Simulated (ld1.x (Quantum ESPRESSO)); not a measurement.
Scattering properties, ultrasoft potential for thorium (Th)

thorium, ultrasoft, made with ld1.x (Quantum ESPRESSO) 7.5 (PBE, scalar-relativistic). Core [Xe] 4f14 5d10, reference 5f0 6s2 6p6 6d2 7s2 7p0. Waves: 6s (bound): rcut 1.95, rcutus 2.15 bohr; 7s (bound): rcut 1.95, rcutus 2.15 bohr; 6p (bound): rcut 2.95, rcutus 3.35 bohr; 7p (bound, empty): rcut 2.95, rcutus 3.35 bohr; 6d (bound): rcut 2.65, rcutus 2.80 bohr; 6d channel at 2.15 Ry: rcut 2.65, rcutus 2.80 bohr; 5f (bound, empty): rcut 1.80, rcutus 2.10 bohr; 5f channel at 0.2 Ry: rcut 1.80, rcutus 2.10 bohr. Local part: all-electron potential smoothed inside 2.45 bohr (lloc = -1). Core correction: Bessel-smoothed model core inside 1.80 bohr. Augmentation charge: PSQ, inside the norm-conserving radii.

The phase is arctan(r·u′/u) with u = r·R(r), unwrapped; energies in Ry, scanned from -5 to 5 Ry. A pole is an energy at which the radial function vanishes at the test radius. The pseudo phase is shifted by a multiple of π to meet the all-electron one at the reference energy, and phase errors are pseudo minus all-electron; the curves can meet again beyond the range given. Levels narrower than the energy grid can be missing from the lists of poles.

```json
{"channel": "s", "radius (bohr)": "3.65", "reference energy (Ry)": "-0.32", "poles, all-electron": "-3.36, 1.04", "poles, pseudo": "-3.36, 1.02, 3.61", "unbroken range about the reference energy with phases within 0.05 rad": "below 2.2", "phase error 1 Ry above the reference energy (rad)": "-0.002"}
{"channel": "p", "radius (bohr)": "3.65", "reference energy (Ry)": "-0.09", "poles, all-electron": "-1.64, 2.24", "poles, pseudo": "-3.18, -1.65, 1.94", "unbroken range about the reference energy with phases within 0.05 rad": "-3.0 to 0.4", "phase error 1 Ry above the reference energy (rad)": "-0.044"}
{"channel": "d", "radius (bohr)": "3.65", "reference energy (Ry)": "-0.23", "poles, all-electron": "0.26, 4.16", "poles, pseudo": "0.26, 4.37", "unbroken range about the reference energy with phases within 0.05 rad": "the whole range", "phase error 1 Ry above the reference energy (rad)": "+0.002"}
{"channel": "f", "radius (bohr)": "3.65", "reference energy (Ry)": "-0.28", "poles, all-electron": "-0.22, 2.55", "poles, pseudo": "-0.22, 2.55", "unbroken range about the reference energy with phases within 0.05 rad": "below 4.3", "phase error 1 Ry above the reference energy (rad)": "-0.000"}
```

The ghost test of this file was not conclusive. Its overlap operator is not positive definite in a basis up to 400 Ry (lowest eigenvalue p -0.16, d -11.24), so the file is unfit for use: the generalised eigenproblem breaks down once the basis is large enough, and its test numbers describe a broken file.

Phases in the d channel:

| E (Ry) | all-electron | pseudo |
| --- | --- | --- |
| -5.00 | 1.445 | 1.445 |
| -4.48 | 1.437 | 1.438 |
| -3.96 | 1.428 | 1.429 |
| -3.44 | 1.417 | 1.417 |
| -2.92 | 1.402 | 1.402 |
| -2.40 | 1.382 | 1.382 |
| -1.88 | 1.351 | 1.351 |
| -1.36 | 1.296 | 1.297 |
| -0.84 | 1.153 | 1.155 |
| -0.32 | -0.283 | -0.283 |
| 0.20 | -1.544 | -1.543 |
| 0.72 | -1.721 | -1.719 |
| 1.24 | -1.898 | -1.896 |
| 1.76 | -2.514 | -2.509 |
| 2.28 | -4.161 | -4.161 |
| 2.80 | -4.513 | -4.510 |
| 3.32 | -4.624 | -4.619 |
| 3.84 | -4.685 | -4.675 |
| 4.36 | -4.729 | -4.712 |
| 4.88 | -4.769 | -4.738 |

Cost: the run behind this needed 2 s of wall time on one thread (processor not recorded).
